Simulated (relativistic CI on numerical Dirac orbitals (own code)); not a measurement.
Level scheme of At58+

Calculated at this level of theory: Dirac-Coulomb-Breit CI, KLI orbitals optimised for each configuration, a model potential for QED, unscaled Slater integrals (own radial code, finite nucleus).

Configurations in the expansion (outside the closed core [Ne]): 3s²3p⁶3d⁹, 3s²3p⁵3d¹⁰, 3s3p⁶3d¹⁰, 3s²3p⁶3d⁸4s, 3s²3p⁶3d⁸4p, 3s²3p⁴3d¹⁰4s, 3s²3p⁶3d⁸4d, 3s²3p⁴3d¹⁰4p, 3s²3p⁵3d⁹4s, 3s²3p⁶3d⁸4f, 3s²3p⁴3d¹⁰4d, 3s²3p⁵3d⁹4p, 3s3p⁵3d¹⁰4s, 3s²3p⁶3d⁷4s², 3s3p⁵3d¹⁰4p, 3s²3p⁵3d⁹4d, 3s²3p⁶3d⁷4s4p, 3s3p⁶3d⁹4s, 3s3p⁵3d¹⁰4d, 3s²3p⁵3d⁹4f, 3s²3p⁶3d⁸5s, 3p⁶3d¹⁰4s, 3s²3p⁶3d⁷4p², 3s²3p⁶3d⁷4s4d, 3s²3p⁶3d⁸5p, 3s3p⁶3d⁹4p, 3s²3p⁵3d⁸4s², 3p⁶3d¹⁰4p, 3s²3p⁶3d⁷4p4d, 3s²3p⁶3d⁸5d, 3s²3p⁶3d⁸5f, 3s²3p⁵3d⁸4s4p, 3s²3p⁶3d⁸5g, 3p⁶3d¹⁰4d, 3s3p⁶3d⁹4d, 3s²3p⁶3d⁷4d². Levels of other configurations are missing.

| No. | Configuration | Term | J | E (eV) | % | Next component (%) | Landé g | jj configuration (%) |
| --- | --- | --- | --- | --- | --- | --- | --- | --- |
| 41 | 3s²3p⁶3d⁸4p | ²P° | 1/2 | 2645.45 | 60 | 25 ²S° | 0.995 | 3d5/2^4 4p3/2 (99) |
| 42 | 3s²3p⁶3d⁸4p | ²P° | 3/2 | 2646.41 | 52 | 27 ²D° | 1.204 | 3d5/2^4 4p3/2 (99) |
| 43 | 3s²3p⁶3d⁸4p | ²P° | 3/2 | 2668.85 | 53 | 16 ²D° | 1.330 | 3d5/2^4 4p3/2 (99) |
| 44 | 3s²3p⁶3d⁸4p | ⁴G° | 5/2 | 2675.81 | 46 | 37 ²F° | 0.774 | 3d3/2^2 3d5/2^6 4p1/2 (100) |
| 45 | 3s²3p⁶3d⁸4p | ²D° | 3/2 | 2681.43 | 40 | 30 ⁴F° | 0.833 | 3d3/2^2 3d5/2^6 4p1/2 (99) |
| 46 | 3s²3p⁶3d⁸4p | ²P° | 1/2 | 2707.31 | 57 | 31 ⁴D° | 0.654 | 3d3/2^2 3d5/2^6 4p1/2 (99) |
| 47 | 3s²3p⁶3d⁸4p | ⁴G° | 9/2 | 2759.15 | 68 | 25 ²G° | 1.155 | 3d3/2^3 3d5/2^5 4p3/2 (100) |
| 48 | 3s²3p⁶3d⁸4p | ⁴D° | 5/2 | 2759.85 | 45 | 35 ²F° | 1.112 | 3d3/2^3 3d5/2^5 4p3/2 (100) |
| 49 | 3s²3p⁶3d⁸4p | ⁴F° | 7/2 | 2761.24 | 58 | 18 ²G° | 1.146 | 3d3/2^3 3d5/2^5 4p3/2 (100) |
| 50 | 3s²3p⁶3d⁸4p | ⁴D° | 3/2 | 2761.62 | 48 | 44 ²D° | 0.950 | 3d3/2^3 3d5/2^5 4p3/2 (99) |
| 51 | 3s²3p⁶3d⁸4p | ⁴P° | 5/2 | 2769.84 | 44 | 21 ²D° | 1.261 | 3d3/2^3 3d5/2^5 4p3/2 (100) |
| 52 | 3s²3p⁶3d⁸4p | ⁴D° | 7/2 | 2771.21 | 45 | 26 ²G° | 1.183 | 3d3/2^3 3d5/2^5 4p3/2 (99) |
| 53 | 3s²3p⁶3d⁸4p | ²P° | 3/2 | 2773.30 | 34 | 34 ²D° | 1.056 | 3d3/2^3 3d5/2^5 4p3/2 (99) |
| 54 | 3s²3p⁶3d⁸4p | ²P° | 1/2 | 2774.12 | 39 | 34 ⁴D° | 0.797 | 3d3/2^3 3d5/2^5 4p3/2 (98) |
| 55 | 3s²3p⁶3d⁸4p | ²H° | 11/2 | 2774.61 | 85 | 15 ⁴G° | 1.105 | 3d3/2^3 3d5/2^5 4p3/2 (100) |
| 56 | 3s²3p⁶3d⁸4p | ²F° | 5/2 | 2776.31 | 81 | 14 ²D° | 0.901 | 3d3/2^3 3d5/2^5 4p3/2 (99) |
| 57 | 3s²3p⁶3d⁸4p | ²P° | 1/2 | 2779.20 | 44 | 26 ⁴P° | 1.355 | 3d3/2^3 3d5/2^5 4p3/2 (99) |
| 58 | 3s²3p⁶3d⁸4p | ⁴D° | 5/2 | 2779.51 | 57 | 32 ²D° | 1.296 | 3d3/2^3 3d5/2^5 4p3/2 (100) |
| 59 | 3s²3p⁶3d⁸4p | ²G° | 7/2 | 2779.87 | 48 | 39 ²F° | 1.029 | 3d3/2^3 3d5/2^5 4p3/2 (99) |
| 60 | 3s²3p⁶3d⁸4p | ⁴S° | 3/2 | 2782.28 | 40 | 33 ²D° | 1.467 | 3d3/2^3 3d5/2^5 4p3/2 (100) |
| 61 | 3s²3p⁶3d⁸4p | ²G° | 9/2 | 2782.56 | 69 | 21 ²H° | 1.076 | 3d3/2^3 3d5/2^5 4p3/2 (99) |
| 62 | 3s²3p⁶3d⁸4d | ⁴P | 5/2 | 2805.11 | 39 | 29 ⁴D | 1.350 | 3d5/2^4 4d3/2 (98) |
| 63 | 3s²3p⁶3d⁸4d | ⁴D | 7/2 | 2808.90 | 33 | 31 ⁴F | 1.213 | 3d5/2^4 4d3/2 (98) |
| 64 | 3s²3p⁶3d⁸4d | ²H | 11/2 | 2809.77 | 46 | 30 ⁴H | 1.085 | 3d5/2^4 4d3/2 (100) |
| 65 | 3s²3p⁶3d⁸4d | ⁴G | 9/2 | 2812.63 | 32 | 30 ²G | 1.133 | 3d5/2^4 4d3/2 (99) |
| 66 | 3s²3p⁶3d⁸4d | ²D | 3/2 | 2817.81 | 48 | 23 ⁴D | 1.047 | 3d5/2^4 4d3/2 (97) |
| 67 | 3s²3p⁶3d⁸4d | ²F | 5/2 | 2819.17 | 40 | 19 ²D | 1.069 | 3d5/2^4 4d3/2 (99) |
| 68 | 3s²3p⁶3d⁸4d | ²G | 7/2 | 2823.40 | 42 | 27 ²F | 1.026 | 3d5/2^4 4d3/2 (99) |
| 69 | 3s²3p⁶3d⁸4d | ²P | 1/2 | 2824.84 | 36 | 34 ⁴P | 1.509 | 3d5/2^4 4d3/2 (99) |
| 70 | 3s²3p⁶3d⁸4d | ²D | 3/2 | 2846.51 | 56 | 23 ⁴F | 0.838 | 3d5/2^4 4d3/2 (96) |

Energies count from the lowest computed level; ° marks odd parity. Filled j subshells are mostly left out of the jj labels.

The mean weight of the leading LS term, summed over parents, in these 30 levels is 49 %, and that of the leading jj configuration (from the same eigenvectors) 99 %, so jj coupling describes them better and the LS labels are nominal.

At this charge energies of transitions that change n are usually good to better than 1 %, and those within a shell (Δn = 0) to a few per cent.

LS names give the leading component of a level, which can be under half, so a name can repeat, a term be missing and a line seem to break the LS rules.

Run time: the run behind this took 5 s on one thread (processor not recorded).
